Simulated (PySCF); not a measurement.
Mean harmonic wavenumber (cm⁻¹) of eight compounds of closed-shell metals: PBE-D3(BJ) beside B3LYP-D3(BJ), computed with PySCF for isolated molecules in the bases named; differences from unrounded values. The eight are the first of their class met in an unordered collection, after screening for sound electronic states; none was chosen by its value. Each level has its own optimised geometry.

```
molecule                                                                                                                                                 basis  B3LYP-D3(BJ)  PBE-D3(BJ)  difference
----------------------------------------------------------------------------------------------------------------------------------------------------  --------  ------------  ----------  ----------
AlH₅OP₂, SMILES [PH2][Al]([OH])[PH2]                                                                                                                  def2-SVP          1002         974         -28
Al(Cl)(OH)(SMe) (CH4AlClOS), SMILES [S]([Al]([OH])[Cl])C                                                                                              def2-SVP          1137        1108         -29
Ga(F)(OH)2(SH2) (FGaH4O2S), SMILES S.[F][Ga]([OH])[OH] (of its parts, which are bonded in the computed structure), neutral, multiplicity 1            def2-SVP           968           ?           ?
C4H6AlF, SMILES C=[CH][Al]([F])[CH]=C                                                                                                                 def2-SVP          1264           ?           ?
Al(Me)(SH)2 (CH₅AlS₂), SMILES [CH3][Al]([SH])[SH]                                                                                                     def2-SVP          1135        1108         -27
C2H8AlNO, SMILES C[NH][Al]([CH3])[OH]                                                                                                                 def2-SVP          1368        1334         -34
Ga(OH)3(NH3) (GaH₆NO₃), SMILES N.[OH][Ga]([OH])[OH] (of its parts, which are bonded in the computed structure), neutral, multiplicity 1               def2-SVP          1264           ?           ?
Al2(mu-F)2(F)4 (Al₂F₆), SMILES [Al]([F])([F])[F].[F][Al]([F])[F] (of the two monomers; the molecule is their bridged dimer), neutral, multiplicity 1  def2-SVP           445         431         -14
```

Problem. Complete the blanks. (Estimate from the structure and the level; the computed values follow.)

Solution. 
- C4H6AlF, SMILES C=[CH][Al]([F])[CH]=C, PBE-D3(BJ): 1229
- C4H6AlF, SMILES C=[CH][Al]([F])[CH]=C, difference: -35
- Ga(F)(OH)2(SH2) (FGaH4O2S), SMILES S.[F][Ga]([OH])[OH] (of its parts, which are bonded in the computed structure), neutral, multiplicity 1, PBE-D3(BJ): 940
- Ga(F)(OH)2(SH2) (FGaH4O2S), SMILES S.[F][Ga]([OH])[OH] (of its parts, which are bonded in the computed structure), neutral, multiplicity 1, difference: -28
- Ga(OH)3(NH3) (GaH₆NO₃), SMILES N.[OH][Ga]([OH])[OH] (of its parts, which are bonded in the computed structure), neutral, multiplicity 1, PBE-D3(BJ): 1230
- Ga(OH)3(NH3) (GaH₆NO₃), SMILES N.[OH][Ga]([OH])[OH] (of its parts, which are bonded in the computed structure), neutral, multiplicity 1, difference: -34

PBE-D3(BJ) lies below B3LYP-D3(BJ) in 8 and above it in 0 of the eight; the mean signed difference is -29 and the largest -35 cm⁻¹.
